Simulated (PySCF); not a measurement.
Ga(Me)3(NH3) (C3H12GaN), SMILES N.[CH3][Ga]([CH3])[CH3] (of its parts, which are bonded in the computed structure), neutral, multiplicity 1.

Coordinates come from a B3LYP-D3(BJ)/def2-SVP optimisation. The isomer is the one that the SMILES or the coordinates give; other isomers of the formula were not compared.

Two levels are set side by side: PBE/def2-TZVP (PySCF) and CAM-B3LYP/def2-TZVP (PySCF). Same geometry, gas phase. Differences are taken from unrounded values.

```csv
quantity,CAM-B3LYP
orbital gap (eV),8.79
highest occupied level (eV),-8.07
lowest empty level (eV),0.71
dipole moment (D),4.48
mean polarisability (bohr³),77.8
```

Q: What does PBE give, and how far is it from CAM-B3LYP? (An estimate is asked for; the answer gives what the named calculation found.)

A: 
```csv
quantity,PBE,PBE minus CAM-B3LYP
orbital gap (eV),4.67,-4.12
highest occupied level (eV),-5.50,2.57
lowest empty level (eV),-0.84,-1.55
dipole moment (D),4.41,-0.07
mean polarisability (bohr³),81.9,4.1
```

PBE's occupied levels lie high since its potential decays too fast outside the molecule; exact exchange lowers them and widens the gap. Loosely held outer electrons make PBE densities more polarisable. Differences between two approximate levels are no errors against the true value.

Rough cost on one machine, each run with all the roots and properties that it gave: CAM-B3LYP against PBE within a factor of 2.
